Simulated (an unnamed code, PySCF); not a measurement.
Base molecule (SMILES): ClCCl. Each molecule is optimised on its own at B3LYP-D3(BJ)/def2-TZVP (unnamed code). Valence correlation only, unless marked. Open shells are spin-unrestricted. No spin-orbit coupling. No relativistic terms. CBS(X,Y): correlation extrapolated as X^-3; Hartree-Fock from the larger set. The bracket is a focal-point correction in the basis named. Rows marked 298 K are enthalpies with B3LYP-D3(BJ) harmonic zero-point and thermal terms from PySCF. Anions need diffuse functions, of which def2-TZVPD holds fewer than the aug- sets.

Levels, all with the unnamed code: PBE/def2-TZVPD, and a column headed coupled cluster (CCSD(T) or an MP2 limit with a CCSD(T) correction), which has limits of its own: C-H bond dissociation enthalpy, 298 K at RI-MP2/CBS(cc-pV(T+d)Z,cc-pV(Q+d)Z)+[CCSD(T)-MP2]/cc-pV(T+d)Z; deprotonation enthalpy (C-H bond), 298 K at RI-MP2/CBS(aug-cc-pV(T+d)Z,aug-cc-pV(Q+d)Z)+[CCSD(T)-MP2]/aug-cc-pV(T+d)Z.

```tsv
property of the base	coupled cluster	PBE
C-H bond dissociation enthalpy, 298 K (to Cl[CH]Cl + H atom) (kcal/mol)	96.9	89.7
deprotonation enthalpy (C-H bond), 298 K (to Cl[CH-]Cl + H+) (kcal/mol)	377.1	373.7
```

One change at a time; values at coupled cluster, with the shift from the base at coupled cluster and at PBE:
- H on C replaced by Cl, giving ClC(Cl)Cl [chloroform]: C-H bond dissociation enthalpy, 298 K (to Cl[C](Cl)Cl + H atom) 94.4 kcal/mol (-2.5; PBE -3.3); deprotonation enthalpy (C-H bond), 298 K (to Cl[C-](Cl)Cl + H+) 359.6 kcal/mol (-17.5; PBE -19.4).
- every Cl replaced by F, giving FCF: C-H bond dissociation enthalpy, 298 K (to F[CH]F + H atom) 102.7 kcal/mol (+5.8; PBE +5.9); deprotonation enthalpy (C-H bond), 298 K (to F[CH-]F + H+) 398.8 kcal/mol (+21.7; PBE +20.5).
